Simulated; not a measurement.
One elementary step

Start structure (C₂H₁₁AlOSi, singlet), relaxed at PBE0-D4/def2-TZVP:

Al1  (0.114, 0.718, -0.417)
C2  (1.869, 1.044, 0.363)
C3  (-0.187, 0.110, -2.251)
O4  (-1.216, 1.281, 0.517)
H5  (-0.055, -1.286, 0.409)
Si6  (-0.911, -1.539, 1.619)
H7  (1.815, 1.137, 1.451)
H8  (2.298, 1.977, -0.019)
H9  (2.580, 0.248, 0.124)
H10  (-0.137, 0.951, -2.952)
H11  (-1.165, -0.359, -2.384)
H12  (0.574, -0.610, -2.569)
H13  (-2.105, 1.303, 0.167)
H14  (-0.521, -0.620, 2.707)
H15  (-2.333, -1.410, 1.233)
H16  (-0.621, -2.945, 2.003)
(Å)

The step: C₂H₇AlO ([CH3][Al]([CH3])[OH]) + SiH₄ → CH₇AlOSi ([CH3][Al]([OH])[SiH3]) + CH₄; bonds formed: Al1–Si6, C2–H5; bonds broken: Al1–C2, H5–Si6. Computed with an electronic-structure code (basis: def2-TZVPP and def2-QZVPP); correlated methods freeze the cores. Extrapolation: Hartree–Fock as exp(−7.88 √X), correlation as X^−2.97. Energies below are by CCSD(T) at an estimated basis limit (MP2 extrapolated from triple and quadruple zeta, plus CCSD(T) − MP2 in triple zeta).

(1) What are the electronic barrier and the energy of the step, from the start structure to the end structure? (To be estimated.)

The T1 diagnostic stays at or below 0.012.

## Answers

(1) The calculation gives: Barrier 173.5 kJ/mol; step energy -3.9 kJ/mol (downhill); reverse barrier, their difference, 177.3 kJ/mol. Barrier and step energy count from the start structure, the reverse barrier from the end structure.

The saddle point: One imaginary mode of 1261i cm⁻¹.
```tsv
pair	start (Å)	saddle (Å)	end (Å)
Al1–Si6	3.21	2.66	2.46
C2–H5	3.02	1.52	1.09
Al1–C2	1.95	2.09	3.11
H5–Si6	1.50	1.90	3.23
```

Zero-point energy (harmonic, PBE0-D4): ZPE is 309.4 kJ/mol at the start and 303.6 kJ/mol at the saddle, so the barrier goes from 173.5 to 167.7 kJ/mol.

Labels in which every atom is bracketed show which atoms are joined, not bond orders.

For scale, one of the runs: CCSD(T)/def2-TZVPP, 331 basis functions, launched by `dft run in.yaml --threads 8 --pin off --events-out ev --progress --plain --max-ram 19148MiB`. The run took 3.7 min on 8 CPU threads of an Arm Neoverse V2 (shared host), with 14 GiB of host memory at its peak.
